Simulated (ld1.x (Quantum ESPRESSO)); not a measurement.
actinium PAW: all-electron and pseudo phase curves

ld1.x (Quantum ESPRESSO) 7.5 input, shortened:

```
&input
   title='Ac', zed=89., rel=1, dft='PBESOL', iswitch=3,
   config='[Rn] 5f0 6d1 7s0 7p0'
 /
 &inputp
   pseudotype=3, lpaw=.true., tm=.true., lloc=-2, rcloc=3.50,
   nlcc=.true., new_core_ps=.true., rcore=1.42,
   which_augfun='PSQ', rmatch_augfun_nc=.true.
 /
8
7S  1  0   0.00   0.00  2.85  3.00  0.0
7S  1  0   0.00  -0.60  2.85  3.00  0.0
7P  2  1   0.00   0.00  3.75  4.15  0.0
7P  2  1   0.00   0.30  3.75  4.15  0.0
6D  3  2   1.00   0.00  2.95  3.45  0.0
6D  3  2   0.00  -0.65  2.95  3.45  0.0
5F  4  3   0.00   0.00  1.55  2.05  0.0
5F  4  3   0.00   4.30  1.55  2.05  0.0
 &test
   configts(1)='5f0 6d1 7s0 7p0'
 /
```

The phase is arctan(r·u′/u) with u = r·R(r), unwrapped; energies in Ry, scanned from -3 to 5 Ry. A pole is an energy at which the radial function vanishes at the test radius. The pseudo phase is shifted by a multiple of π to meet the all-electron one at the reference energy, and phase errors are pseudo minus all-electron; the curves can meet again beyond the range given. Levels narrower than the energy grid can be missing from the lists of poles.

| channel | radius (bohr) | reference energy (Ry) | poles, all-electron | poles, pseudo | unbroken range about the reference energy with phases within 0.05 rad | phase error 1 Ry above the reference energy (rad) |
| --- | --- | --- | --- | --- | --- | --- |
| s | 4.50 | -1.02 | -0.55, 2.58 | -0.55, 2.41 | below 0.3 | -0.007 |
| p | 4.50 | -0.70 | -2.38, 0.23, 3.64 | 0.23, 0.80, 3.87 | -2.3 to 0.7 | -0.000 |
| d | 4.50 | -0.98 | -0.82, 1.55 | -0.82, 1.66 | below 2.4 | +0.003 |
| f | 4.50 | -0.89 | -0.86, 0.85, 3.64 | -0.86, 1.01, 3.66 | below -0.3 | +0.276 |

The ghost test of this file was not conclusive. Its overlap operator is not positive definite in a basis up to 400 Ry (lowest eigenvalue s -0.04, d -4.99), so the file is unfit for use: the generalised eigenproblem breaks down once the basis is large enough, and its test numbers describe a broken file.

Phases in the s channel:

| E (Ry) | all-electron | pseudo |
| --- | --- | --- |
| -3.00 | 1.406 | 1.405 |
| -2.52 | 1.377 | 1.376 |
| -2.04 | 1.323 | 1.322 |
| -1.56 | 1.166 | 1.165 |
| -1.08 | -0.718 | -0.718 |
| -0.60 | -1.551 | -1.551 |
| -0.12 | -1.700 | -1.704 |
| 0.36 | -1.885 | -1.939 |
| 0.84 | -3.062 | -3.786 |
| 1.32 | -4.432 | -4.519 |
| 1.80 | -4.610 | -4.643 |
| 2.28 | -4.682 | -4.701 |
| 2.76 | -4.729 | -4.742 |
| 3.24 | -4.773 | -4.781 |
| 3.72 | -4.833 | -4.830 |
| 4.20 | -4.970 | -4.917 |
| 4.68 | -6.123 | -5.187 |

Cost: the run behind this took 1.2 s of wall time on one thread (processor not recorded).
